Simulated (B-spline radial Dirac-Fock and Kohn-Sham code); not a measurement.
Core and valence levels of Cm²³⁺

System: the Cm²³⁺ ion in the configuration [Xe] 4f14 5d5; nuclear rms radius 5.8153 fm (A = 247).

Input of the calculation (task.json; shells as n, l, electrons):

```json
{"items": [{
  "Z": 96,
  "q": 23,
  "cfg": [[1, 0, 2], [2, 0, 2], [2, 1, 6], [3, 0, 2], [3, 1, 6], [3, 2, 10], [4, 0, 2], [4, 1, 6], [4, 2, 10], [4, 3, 14], [5, 0, 2], [5, 1, 6], [5, 2, 5]],
  "A": 247,
  "rrms": 5.8153,
  "do": ["binding"]
}]}
```

Command: `python xray_run.py task.json out`

Method: ΔSCF Dirac-Fock with Breit, self-energy and vacuum polarisation, finite nucleus, configuration average. Computed with a radial atomic solver. Correlation and solid-state effects are left out. Energies are counted from the vacuum level.

All terms are in eV, carry their sign (relaxation lowers the binding energy) and add up to the binding energy; ⟨r⟩ is the mean radius of the orbital in the initial state.

```
  subshell  −ε (Koopmans)  relaxation    Breit      QED  binding energy  ⟨r⟩ (bohr)
    K (1s)       129759.9      -96.91  -557.71  -298.47        128806.8       0.013
   L1 (2s)        25282.9      -53.50   -70.95   -50.80         25107.7       0.053
L2 (2p1/2)        24410.4      -59.61  -117.33    -5.06         24228.4       0.043
L3 (2p3/2)        19665.7      -52.69   -60.54    -6.88         19545.5       0.053
   M1 (3s)         6967.3      -26.16   -14.46   -11.95          6914.7       0.138
M2 (3p1/2)         6570.3      -27.83   -24.19    -1.56          6516.7       0.129
M3 (3p3/2)         5453.0      -24.15   -11.72    -1.89          5415.2       0.148
M4 (3d3/2)         4834.5      -27.90   -10.59     0.80          4796.8       0.128
M5 (3d5/2)         4615.0      -26.71    -7.07     0.26          4581.5       0.133
   N1 (4s)         2261.5       -8.18    -3.58    -3.25          2246.5       0.298
N2 (4p1/2)         2078.7       -8.39    -6.01    -0.35          2063.9       0.295
N3 (4p3/2)         1775.4       -6.73    -2.58    -0.46          1765.6       0.331
N4 (4d3/2)         1485.2       -7.16    -2.02     0.24          1476.2       0.326
N5 (4d5/2)         1429.6       -6.68    -1.15     0.10          1421.9       0.336
N6 (4f5/2)         1048.6       -7.59    -0.30     0.23          1041.0       0.320
N7 (4f7/2)         1033.7       -7.33     0.10     0.17          1026.7       0.325
   O1 (5s)          909.6       -1.25    -1.02    -0.91           906.4       0.597
O2 (5p1/2)          829.2       -1.24    -1.61    -0.09           826.2       0.611
O3 (5p3/2)          744.8       -0.93    -0.68    -0.12           743.1       0.671
 O4,5 (5d)          618.2       -0.77    -0.33     0.05           617.2       0.727
```

For the deepest level, K (1s), the Breit terms make up -0.433 % of the binding energy, QED -0.232 % and orbital relaxation -0.075 %.

Spin-orbit splittings: 2p 4682.8 eV, 3p 1101.5 eV, 3d 215.3 eV, 4p 298.3 eV, 4d 54.33 eV, 4f 14.31 eV, 5p 83.16 eV.

Going to the tabulated ground configuration of the next ion removes an electron from O4,5 (5d), computed at 617.2 eV. NIST lists 611 ± 4 eV as the ionisation energy of this species (theoretical), -6.18 eV from the computed value. Where a p, d or f shell is open in either ion the computed value averages over both j values and all terms, while the table refers to the lowest levels; that difference holds spin-orbit splitting (largest in heavy or highly charged ions), term energies where several electrons share open shells, and correlation, and it can reach 10 % or more.
